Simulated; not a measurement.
Problem. All-electron atom: Md L in [Kr] 4d10 4f6. Calculated with a radial shooting solver on a logarithmic mesh with Libxc functionals: scalar-relativistic Kohn-Sham, LDA (Slater exchange, VWN5 correlation), spin-polarised, spherical densities, finite nucleus; open shells are filled with parallel spins first (spin-orbit coupling, left out, can overturn this in heavy ions); Fermi nuclear charge, rms radius 5.89 fm (estimated from 0.836 A^(1/3) + 0.57 fm). Some entries of the table are withheld. Estimate them.

orbital  occ.  eigenvalue (hartree)  <r> (bohr)  <1/r> (bohr^-1)
1s down     1             -5451.608     0.01181            146.6
1s up       1             -5451.607     0.01181            146.6
2s up       1             -1123.806     0.04952            34.64
2s down     1             -1123.781     0.04952            34.64
2p up       3             -915.8927     0.04750            27.27
2p down     3             -915.8683     0.04750            27.27
3s up       1             -351.3540      0.1277            12.69
3s down     1             -350.9518      0.1276            12.70
3p up       3             -294.6269      0.1339            10.66
3p down     3             -294.1897      0.1337            10.67
3d up       5             -252.6850      0.1223            9.764
3d down     5             -252.3339      0.1221            9.774
4s up       1             -147.1354      0.2649            5.811
4s down     1             -146.5787      0.2652            5.800
4p up       3             -127.5494      0.2850            5.039
4p down     3             -127.0422      0.2854            5.028
4d up       5             -111.1605      0.2875            4.619
4d down     5             -110.6582      0.2880            4.607
4f up       6             -96.08942      0.2667            4.329
4f down     0             -95.49063      0.2673            4.321
5s up       0             -79.30459      0.4733            3.153
5s down     0             -79.05165      0.4743            3.144
5p up       0             -71.07168      0.5082              (1)
5p down     0             -70.85037      0.5093              (2)

Solution. 
(1) 5p up <1/r> (bohr^-1): 2.824
(2) 5p down <1/r> (bohr^-1): 2.816

The run behind this took 0.22 s of wall time on one thread (processor not recorded).
